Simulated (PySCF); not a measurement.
Cl$_{4}$V (SMILES [Cl][V]([Cl])([Cl])[Cl]), doublet, at a GFN2-xTB geometry (such geometries of metal compounds can be far from the true shape).

PySCF was given this input:
```python
from pyscf import gto, scf

mol = gto.M(
    atom='''
V     0.000000    0.000000    0.000000
Cl    1.686409   -0.390500   -1.074302
Cl    0.631816    0.306880    1.912386
Cl   -0.909466    1.550367   -0.959074
Cl   -1.408760   -1.466747    0.120989
''',
    basis='aug-cc-pvdz',
    charge=0,
    spin=1,
    verbose=5,
)

mf = scf.UHF(mol)
mf = mf.density_fit(auxbasis='def2-universal-jkfit')
mf.kernel()
mf.analyze()
```

**Question.** What does this run give for the number of basis functions, dipole moment?

**Answer.** 
- number of basis functions: 167
- dipole moment: 0.00 D

These values belong to the state on which the SCF converged, which isn't shown to be the lowest.
